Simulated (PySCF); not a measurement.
Molecule: `InChI=1S/C2H5NSi/c1-4-2-3/h4H2,1H3`.

Bonds (- single, = double, # triple, : aromatic): C1-Si2 1.868 Å, Si2-C3 1.865 Å, C3#N4 1.160 Å. C1 carries H5, H6, H7; Si2 carries H8, H9.

Spin–spin couplings on one PBE0-D3(BJ)/def2-SVP geometry, PySCF 2.14, gas phase, non-relativistic, equivalent pairs averaged; isotopes ²⁹Si, ¹H, ¹³C, ¹⁵N; basis pcJ-1.

**Question.** How do the couplings (Hz) change with the functional? Times are CPU seconds on shared hosts with different chips, so compare them loosely.

**Answer.** 
```tsv
functional	functions	¹J(Si2,H8)	¹J(C1,H5)	¹J(Si2,C3)	¹J(C1,Si2)	¹J(C3,N4)	²J(H5,H6)	²J(C3,H8)	core-s
LDA	162	-191.6	104.6	-47.2	-32.6	-4.4	-9.1	5.6	7.3
PBE	162	-211.4	123.6	-54.7	-44.7	-7.0	-13.2	5.4	12
KT2	162	-241.4	130.7	-50.5	-38.6	-1.5	-18.0	5.2	13
B3LYP	162	-235.9	134.6	-67.1	-56.8	-14.4	-15.0	7.6	18
PBE0	162	-220.5	126.7	-66.4	-54.5	-13.3	-15.4	5.1	16
B97-2	162	-230.3	121.2	-78.8	-63.2	-13.1	-13.1	4.6	16
BHandHLYP	162	-249.8	143.4	-81.0	-70.8	-25.4	-18.4	7.4	17
CAM-B3LYP	162	-232.5	131.7	-68.0	-57.8	-16.2	-15.3	8.0	21
``` Left out for a near triplet instability: HF/pcJ-1.

Hardware for the timed runs behind this: one thread of Arm Neoverse V2 (where recorded). Some machines were shared with other jobs.
